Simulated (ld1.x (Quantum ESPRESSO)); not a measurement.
Cm (Z = 96): PAW pseudisation with PBE, scalar-relativistic reference atom.

ld1.x (Quantum ESPRESSO) 7.5 was run on this input:

```
&input
   title='Cm', zed=96., rel=1, dft='PBE', iswitch=3,
   config='[Rn] 5f7 6d1 7s2 7p0',
   nld=4, rlderiv=4.75, eminld=-6.0, emaxld=5.0, deld=0.02
 /
 &inputp
   pseudotype=3, lpaw=.true., tm=.true., lloc=-1, rcloc=2.35,
   nlcc=.true., new_core_ps=.true.,
   which_augfun='PSQ', rmatch_augfun=0.80,
   file_pseudopw='Cm.UPF', file_wfcaegen='ae.wfc', file_wfcncgen='nc.wfc', file_beta='beta', file_chi='chi', file_wfcusgen='us.wfc'
 /
8
6S  1  0   2.00   0.00  2.00  2.35  0.0
7S  2  0   2.00   0.00  2.00  2.35  0.0
6P  2  1   6.00   0.00  2.30  3.20  0.0
7P  3  1   0.00   0.00  2.30  3.20  0.0
6D  3  2   1.00   0.00  4.15  4.40  0.0
6D  3  2   0.00   0.55  4.15  4.40  0.0
5F  4  3   7.00   0.00  0.80  1.05  0.0
5F  4  3   0.00  -0.15  0.80  1.05  0.0
 &test
   configts(1)='5f7 6s2 6p6 6d1 7s2 7p0'
 /
```

Command:

```bash
ld1.x < Cm.in > Cm.out
```

The program printed (shortened: banner, matrices, multipoles, cross overlaps and the repeated all-electron block are left out):

```
Program LD1 v.7.5
     --------------------------- All-electron run ----------------------------

     Cm
     scalar relativistic calculation

     atomic number is 96.00
     dft =PBE   lsd =0 sic =0 latt =0  beta=0.20 tr2=1.0E-14
     Exchange-correlation= PBE
                           (   1   4   3   4   0   0   0)
     mesh =1295 r(mesh) = 100.54967 a.u. xmin = -7.00 dx = 0.01250
     1 Ry =  13.60569312 eV, c = 137.03599908

     n l     nl                  e(Ry)          e(Ha)          e(eV)
     1 0     1S 1( 2.00)     -9480.2851     -4740.1425   -128985.8495
     2 0     2S 1( 2.00)     -1802.1916      -901.0958    -24520.0662
     2 1     2P 1( 6.00)     -1471.7735      -735.8868    -20024.4991
     3 0     3S 1( 2.00)      -461.4382      -230.7191     -6278.1860
     3 1     3P 1( 6.00)      -370.7350      -185.3675     -5044.1065
     4 0     4S 1( 2.00)      -120.7101       -60.3550     -1642.3446
     4 1     4P 1( 6.00)       -91.1636       -45.5818     -1240.3438
     3 2     3D 1(10.00)      -297.6655      -148.8328     -4049.9459
     5 0     5S 1( 2.00)       -27.5122       -13.7561      -374.3226
     5 1     5P 1( 6.00)       -18.1903        -9.0951      -247.4914
     4 2     4D 1(10.00)       -63.3729       -31.6865      -862.2323
     6 0     6S 1( 2.00)        -4.1198        -2.0599       -56.0523
     5 2     5D 1(10.00)        -8.8965        -4.4482      -121.0430
     4 3     4F 1(14.00)       -34.5674       -17.2837      -470.3137
     6 1     6P 1( 6.00)        -1.9073        -0.9536       -25.9496
     5 3     5F 1( 7.00)        -0.4998        -0.2499        -6.7995
     6 2     6D 1( 1.00)        -0.1475        -0.0737        -2.0065
     7 0     7S 1( 2.00)        -0.3327        -0.1663        -4.5265
     7 1     7P 1( 0.00)        -0.0818        -0.0409        -1.1125

     final scf error:  4.9E-15 reached in  34 iterations

     Etot =  -62451.317556 Ry,  -31225.658778 Ha, -849693.461798 eV

     Ekin =   75031.873197 Ry,   37515.936599 Ha, 1020860.641167 eV
     Encl = -159527.234796 Ry,  -79763.617398 Ha,-2170478.601395 eV
     Eh   =   23064.046772 Ry,   11532.023386 Ha,  313802.342558 eV
     Exc  =   -1020.002730 Ry,    -510.001365 Ha,  -13877.844128 eV

     normalization and overlap integrals

     s(1S/1S) =  1.000000  <r> =   0.0128  <r2> =    0.0002  r(max) =   0.0075
     s(2S/2S) =  1.000000  <r> =   0.0536  <r2> =    0.0034  r(max) =   0.0450
     s(2P/2P) =  1.000000  <r> =   0.0506  <r2> =    0.0031  r(max) =   0.0392
     s(3S/3S) =  1.000000  <r> =   0.1385  <r2> =    0.0220  r(max) =   0.1285
     s(3P/3P) =  1.000000  <r> =   0.1439  <r2> =    0.0240  r(max) =   0.1318
     s(4S/4S) =  1.000000  <r> =   0.2986  <r2> =    0.1006  r(max) =   0.2860
     s(4P/4P) =  1.000000  <r> =   0.3237  <r2> =    0.1189  r(max) =   0.3082
     s(3D/3D) =  1.000000  <r> =   0.1312  <r2> =    0.0201  r(max) =   0.1079
     s(5S/5S) =  1.000000  <r> =   0.6128  <r2> =    0.4196  r(max) =   0.5831
     s(5P/5P) =  1.000000  <r> =   0.6923  <r2> =    0.5377  r(max) =   0.6526
     s(4D/4D) =  1.000000  <r> =   0.3351  <r2> =    0.1291  r(max) =   0.3082
     s(6S/6S) =  1.000000  <r> =   1.3433  <r2> =    2.0162  r(max) =   1.2345
     s(5D/5D) =  1.000000  <r> =   0.8043  <r2> =    0.7343  r(max) =   0.7303
     s(4F/4F) =  1.000000  <r> =   0.3275  <r2> =    0.1250  r(max) =   0.2653
     s(6P/6P) =  1.000000  <r> =   1.6819  <r2> =    3.1899  r(max) =   1.4891
     s(5F/5F) =  1.000000  <r> =   1.2305  <r2> =    1.8751  r(max) =   0.9145
     s(6D/6D) =  1.000000  <r> =   3.2064  <r2> =   12.6184  r(max) =   2.2494
     s(7S/7S) =  1.000000  <r> =   3.8264  <r2> =   16.6147  r(max) =   3.2322
     s(7P/7P) =  1.000000  <r> =   5.9891  <r2> =   41.5126  r(max) =   4.8218

     ------------------------ End of All-electron run ------------------------

     --------------------- Generating PAW atomic setup --------------------

      Generating local potential from pseudized AE potential:
      Matching radius rcloc =   2.3500

      Local pseudo, rcloc= 2.365 Estimated cut-off energy=     4.52 Ry

      Computing core charge for nlcc:

       r > 0.95 : true rho core
      Core charge pseudized with two Bessel functions
      Integrated core pseudo-charge :  30.65
      Wfc-us  6S rcutus= 2.365  Estimated cut-off energy=    10.24 Ry
      Wfc-us  7S rcutus= 2.365  Estimated cut-off energy=    20.70 Ry
      Wfc-us  6P rcutus= 3.192  Estimated cut-off energy=     8.71 Ry
      Wfc-us  7P rcutus= 3.192  Estimated cut-off energy=    16.27 Ry
      Wfc-us  6D rcutus= 4.418  Estimated cut-off energy=     6.00 Ry
      Wfc-us  6D rcutus= 4.418  Estimated cut-off energy=    11.26 Ry
      Wfc-us  5F rcutus= 1.063  Estimated cut-off energy=   136.68 Ry
      Wfc-us  5F rcutus= 1.063  Estimated cut-off energy=   137.50 Ry

     Required augmentation: PSQ   radius:    0.800000

     Q pseudized with Bessel functions
     Expected ecutrho=     789.7790 due to l1=  3   l2=  3

     Estimated PAW energy =-1181.139252 Ryd

     ------------------- End of pseudopotential generation -------------------

     Computing logarithmic derivative in   4.73235
     Computing logarithmic derivative in   4.73235
     Computing the partial wave expansion
     R is outside the sphere for l=    0 j= 0.00
     R is outside the sphere for l=    0 j= 0.00
     R is outside the sphere for l=    1 j= 0.00
     R is outside the sphere for l=    1 j= 0.00
     R is outside the sphere for l=    2 j= 0.00
     R is outside the sphere for l=    2 j= 0.00
     R is outside the sphere for l=    3 j= 0.00
     R is outside the sphere for l=    3 j= 0.00

     ---------------------- Testing the pseudopotential ----------------------

     Cm
     scalar relativistic calculation

     atomic number is 96.00   valence charge is 18.00
     dft = SLA  PW   PBX  PBC   lsd =0 sic =0 latt =0  beta=0.20 tr2=1.0E-14
     mesh =1295 r(mesh) = 100.54967 xmin = -7.00 dx = 0.01250

     n l     nl             e AE (Ry)        e PS (Ry)    De AE-PS (Ry)
     4 3     5F   1( 7.00)       -0.49976       -0.49971       -0.00005
     1 0     6S   1( 2.00)       -4.11977       -4.11972       -0.00004
     2 1     6P   1( 6.00)       -1.90726       -1.90723       -0.00004
     3 2     6D   1( 1.00)       -0.14747       -0.14746       -0.00001
     2 0     7S   1( 2.00)       -0.33269       -0.33268       -0.00001
     3 1     7P   1( 0.00)       -0.08176       -0.08178        0.00001

     eps = 7.4E-15  iter = 12

     Etot =  -62451.317556 Ry,  -31225.658778 Ha, -849693.461798 eV
     Etotps = -1181.139248 Ry,    -590.569624 Ha,  -16070.218145 eV

     Ekin =     391.782195 Ry,     195.891098 Ha,    5330.468317 eV
     Encl =    -726.550575 Ry,    -363.275288 Ha,   -9885.224168 eV
     Ehrt =     173.632027 Ry,      86.816014 Ha,    2362.384080 eV
     Ecxc =   -1020.002895 Ry,    -510.001448 Ha,  -13877.846375 eV
     (Ecc =    -102.126341 Ry,     -51.063170 Ha,   -1389.499653 eV)

     ---------------------- End of pseudopotential test ----------------------
```

The ghost test of this file was not conclusive. Its overlap operator is not positive definite in a basis up to 400 Ry (lowest eigenvalue p -0.38, d -3.74), so the file is unfit for use: the generalised eigenproblem breaks down once the basis is large enough, and its test numbers describe a broken file.

Generation and configuration tests took about 1.9 s on one core of a shared server CPU.

Transferability test of the new file with ld1.x, input:

```
&input
   title='Cm', zed=96., rel=1, dft='PBE', iswitch=2,
   config='[Rn] 5f7 6d1 7s2 7p0'
 /
 &test
   file_pseudo='Cm.UPF', nconf=8,
   configts(1)='5f7 6s2 6p6 6d1 7s2 7p0',
   configts(2)='5f7 6s2 6p6 6d1 7s1 7p0',
   configts(3)='5f7 6s2 6p6 6d1 7s0 7p0',
   configts(4)='5f7 6s2 6p6 6d0 7s0 7p0',
   configts(5)='5f7 6s2 6p6 6d0 7s2 7p1',
   configts(6)='5f7 6s2 6p6 6d1 7s0 7p2',
   configts(7)='5f6 6s2 6p6 6d0 7s0 7p0',
   configts(8)='5f7 6s2 6p5 6d1 7s2 7p0'
 /
```

```bash
ld1.x < Cm.test.in > Cm.test.out
```

Pseudopotential blocks of its output, shortened (energy terms left out):

```
     ---------------------- Testing the pseudopotential ----------------------

     n l     nl             e AE (Ry)        e PS (Ry)    De AE-PS (Ry)
     4 3     5F   1( 7.00)       -0.49976       -0.49971       -0.00005
     1 0     6S   1( 2.00)       -4.11977       -4.11972       -0.00005
     2 1     6P   1( 6.00)       -1.90726       -1.90723       -0.00004
     3 2     6D   1( 1.00)       -0.14747       -0.14746       -0.00001
     2 0     7S   1( 2.00)       -0.33269       -0.33268       -0.00001
     3 1     7P   1( 0.00)       -0.08176       -0.08178        0.00001

     eps = 9.5E-15  iter = 12

     Etot =  -62451.317564 Ry,  -31225.658782 Ha, -849693.461907 eV
     Etotps = -1181.139248 Ry,    -590.569624 Ha,  -16070.218147 eV

     ---------------------- End of pseudopotential test ----------------------
```

The test run then stopped with an error in new_paw_hamiltonian: “negative rho”.
